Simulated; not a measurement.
These are the eigenvalues of the occupied orbitals of an atom or ion with whole-number occupations (hartree). All-electron calculation, scalar-relativistic Kohn-Sham, r2SCAN, spin-polarised, spherical densities, finite nucleus; meta-GGA in the generalised Kohn-Sham scheme; Fermi nuclear charge, rms radius of each element as measured or else 0.836 A^(1/3) + 0.57 fm. Program: a radial shooting solver on a logarithmic mesh with Libxc functionals.

orbital  eigenvalue
1s up     -3628.255
1s down   -3628.107
2s up     -741.0384
2s down   -741.0044
2p up     -645.5117
2p down   -645.4199
3s up     -252.9224
3s down   -252.8450
3p up     -225.4867
3p down   -225.3867
3d up     -199.6571
3d down   -199.5520
4s up     -121.0007
4s down   -120.4639
4p up     -110.6970
4p down   -110.1702

Which element is it, and in what charge state? The configuration may be excited. Open shells, if any, are filled with parallel spins first.

Answer. Z = 85, astatine, charge +51: At51+ in [Ar] 3d10 4s2 4p4. The list shows which subshells hold electrons but not how many an open one holds; the 1s level, -3628.3 hartree, gives Z - s = 85.2 by -(Z - s)^2/2, which with screening and relativity narrows Z to a few neighbours, and the depths of the outer levels then fix element, charge and occupations together.

The run behind this took 0.13 s of wall time on one thread (processor not recorded).
